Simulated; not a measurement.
Reaction (formal exchange of groups at a Te–C bond): `N=C([SiH3])[TeH]` + `B1CS1` → `[TeH]B1CS1` + `N=C[SiH3]`

Calculated with an electronic-structure code (gas phase, PBE0-D4/def2-TZVP geometries, no zero-point term in ΔE). CCSD(T)/CBS is the MP2 limit (def2-TZVPP, def2-QZVPP) plus CCSD(T) − MP2 in def2-TZVPP, frozen cores. This one scheme is used for every species. Functionals use def2-TZVPP. B3LYP here is the variant with VWN-RPA as its local correlation; programs differ in this. Elements past krypton have def2 core potentials. For Te outer-core shells are correlated without core-valence functions, which leaves a few kJ/mol of doubt a bond. Each species was taken in one conformer, which may not be the lowest.

```
             level  ΔE (kJ/mol)
            PBE-D4        -64.1
         r2SCAN-D4        -65.6
           PBE0-D4        -71.6
          B3LYP-D4        -64.2
            B2PLYP        -69.9
             B3LYP        -68.1
SCS-MP2/def2-TZVPP        -74.0
   CCSD/def2-TZVPP        -76.2
```

(1) What does CCSD(T)/CBS give? (An estimate is asked.)

Largest T1 diagnostic among the species: 0.016.

Results:

(1) The calculation gave: -71.1 kJ/mol. The listed levels differ from it by 7.0, 5.5, -0.5, 6.9, 1.2, 3.0, -2.9, -5.1 kJ/mol.

The D4 term adds +3.9 kJ/mol with B3LYP and +1.9 kJ/mol with PBE0; it sums over pairs of atoms, weighted by their polarisabilities, and B3LYP, whose exchange is more repulsive, gets the larger term. From PBE to PBE0 (25 % exact exchange), in def2-TZVPP and without D4, ΔE moves by −7.0 kJ/mol.

CCSD(T)/CBS has its own doubt, a few kJ/mol and more with outer-core shells, so smaller differences from it don't rank the levels.

Wall times of runs on species here (6 to 9 atoms): PBE-D4/def2-TZVPP single point (4 runs), 1.5 to 2.6 s each on 2 to 4 threads; r2SCAN-D4/def2-TZVPP single point (4 runs), 2.9 to 5.5 s each on 2 to 4 threads; PBE0-D4/def2-TZVP relaxation (4 runs), 11 to 38 s each on 2 to 4 threads; CCSD(T)/def2-QZVPP single point, 8.2 min on 2 threads. They ran on Arm Neoverse V1 or Arm Neoverse V2. The hosts were shared with other jobs. The program was a development build.
